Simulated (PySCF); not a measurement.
C₅H₇OSSi (doublet state).
Numbering: `[CH2:1][c:2]1[cH:3][cH:4][c:5]([S:6][SiH3:7])[o:8]1` (hydrogens: H9, H10 on C1; H11 on C3; H12 on C4; H13, H14, H15 on Si7)

Geometry (GFN2-xTB, Å), atoms numbered from 1 in this order:
```
atom  x, y, z in Å
C1    -2.249    0.887   -0.733
C2    -1.327   -0.081   -0.497
C3    -1.441   -1.492   -0.447
C4    -0.180   -2.003   -0.166
C5     0.665   -0.917   -0.051
S6     2.346   -0.787    0.281
Si7    2.378    1.389    0.170
O8    -0.008    0.244   -0.247
H9    -1.974    1.924   -0.731
H10   -3.269    0.622   -0.926
H11   -2.348   -2.041   -0.600
H12    0.110   -3.027   -0.056
H13    3.787    1.640    0.437
H14    1.994    1.758   -1.183
H15    1.511    1.892    1.222
```

The hyperfine couplings belong to this conformer and change with its torsions.

Computed, not measured: UKS B3LYP, pcH-1 on C H O S Si, non-relativistic, mean-field spin-orbit, GIAO (PySCF 2.14.0). One conformer (not necessarily the lowest) at the GFN2-xTB geometry, without solvent, vibrations or thermal averaging. The geometry wasn't refined by DFT: couplings that depend on bond lengths, twists or pyramidal angles can differ widely from those at the functional's own minimum. No stability test was run, so a lower SCF solution isn't excluded. ⟨S²⟩ is 0.775 where a pure state has 0.75.

Q: Give the principal g shifts and their parts.

A: 
```tsv
Δg (ppm)	1	2	3
relativistic mass correction	-161	-161	-161
gauge correction	1	40	32
orbital Zeeman/spin–orbit	-132	1214	1850
total	-292	1094	1721
```

So g = 2.00203, 2.00341, 2.00404 and g_iso = 2.00316; the tensor is rhombic: the two nearest values differ by 31 % of g3 − g1. Axes: g2 points within 1° of the C5–O8 bond and g3 points within 1° of the C3–H11 bond.

Q: What effective moment and Curie constant follow for a powder?

A: With the mean of g² = 4.0127 and S(S+1) = 0.75: μ_eff = √(⟨g²⟩S(S+1)) = 1.735 μB and χT = 0.12505·⟨g²⟩·S(S+1) = 0.376 cm³ K/mol (cgs; spin-Hamiltonian part alone).

Q: At 9.481 GHz, how far is the centre of the isotropic spectrum from where a free electron (g = 2.002319) resonates?

A: B = hν/(g μB) with μB/h = 13.99624 MHz/mT gives 338.31 mT for the free electron and 338.16 mT at g_iso, 0.14 mT lower.

Q: In a frozen sample, at which fields do the three g values resonate at 9.5, 34, 94 and 263 GHz (hyperfine left aside), and which band first spreads them over more than twice a line width of 1.0 mT?

A: 
```json
{"band": "X", "GHz": "9.5", "B(g3) mT": "338.69", "B(g2) mT": "338.80", "B(g1) mT": "339.03", "spread mT": "0.34"}
{"band": "Q", "GHz": "34.0", "B(g3) mT": "1212.16", "B(g2) mT": "1212.54", "B(g1) mT": "1213.38", "spread mT": "1.22"}
{"band": "W", "GHz": "94.0", "B(g3) mT": "3351.27", "B(g2) mT": "3352.32", "B(g1) mT": "3354.64", "spread mT": "3.37"}
{"band": "J", "GHz": "263.0", "B(g3) mT": "9376.43", "B(g2) mT": "9379.37", "B(g1) mT": "9385.86", "spread mT": "9.43"}
```

The spread grows in proportion to the frequency. W band is the first where it exceeds 2.0 mT.

The largest Mulliken spin populations are on C1 (+0.59), C3 (+0.39), C5 (+0.30) and C2 (-0.18). Three atoms exceed +0.15. The angles at C1 add up to 360.0°, so it is planar.

The HOMO–LUMO gaps are 4.29 eV among the α and 4.29 eV among the β orbitals.

The PySCF run behind this (15 atoms in its input) took 86 s (wall time) on one thread of Arm Neoverse V2, with a peak memory of 0.99 GiB. The host was shared with other jobs, which can slow a run.
